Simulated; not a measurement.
`FC(F)([SiH3])Cl`, relaxed with RKS PBE-D4/def2-SVP from a rough embedded geometry. The force threshold is 0.03 eV/Å; the program also tests the step.

The species carries charge 0 and has multiplicity 1.

Start:

```xyz
8

F    -1.032   -1.583    0.522
C     0.118   -0.900    0.088
F     0.440   -1.463   -1.105
Si   -0.164    0.820   -0.123
Cl    1.447   -1.182    1.228
H    -0.553    1.586    1.137
H     1.013    1.589   -0.658
H    -1.268    1.134   -1.091
```

```tsv
step	energy (eV)	largest force (eV/Å)	largest move (Å)
1	-26891.9717	5.454	0.000
2	-26892.3452	2.349	0.092
3	-26892.4622	0.228	0.055
4 (rejected)	-26892.4567	0.653	0.061
5	-26892.4702	0.054	0.026
6	-26892.4705	0.039	0.012
7	-26892.4705	0.012	0.005
```

End:

```xyz
8

F    -0.998   -1.566    0.537
C     0.108   -0.933    0.070
F     0.447   -1.523   -1.104
Si   -0.197    0.970   -0.148
Cl    1.459   -1.200    1.253
H    -0.568    1.531    1.191
H     1.068    1.580   -0.669
H    -1.319    1.141   -1.130
```

Run time 7.5 s (4 threads of an Arm Neoverse V1 on a shared host); peak host memory 0.15 GiB.
